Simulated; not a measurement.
Species: Pd2+. Configuration: [Ar] 3d10 4s2 4p5 4d8 5p1 (not the ground configuration). Method: scalar-relativistic Kohn-Sham, XLYP, spin-polarised, spherical densities, finite nucleus; open shells are filled with parallel spins first (spin-orbit coupling, left out, can overturn this in heavy ions); Fermi nuclear charge, rms radius 4.5318 fm; computed with a radial shooting solver on a logarithmic mesh with Libxc functionals.

Normalised radial functions P(r) = r R(r), r in bohr:

r	4d up
0.001263	0.0000
0.001685	0.0000
0.002247	0.0000
0.002997	0.0000
0.003998	0.0001
0.005332	0.0001
0.007111	0.0003
0.009485	0.0007
0.01265	0.0016
0.01687	0.0036
0.0225	0.0077
0.03001	0.0163
0.04003	0.0330
0.05339	0.0643
0.07121	0.1182
0.09498	0.2018
0.1257	0.3093
0.1676	0.4224
0.2236	0.4817
0.2982	0.4089
0.3977	0.1496
0.5304	-0.2622
0.7075	-0.6837
0.9436	-0.9271
1.258	-0.8943
1.679	-0.6597
2.239	-0.3756
2.986	-0.1586
3.983	-0.0452
5.312	-0.0076
7.085	-0.0006
9.449	0.0000

4d up: eigenvalue -34.279 eV, 1 radial node at r = 0.445 bohr, <r> = 1.30 bohr, 90 % of the charge inside 2.02 bohr.

The run behind this took 0.28 s of wall time on one thread (processor not recorded).
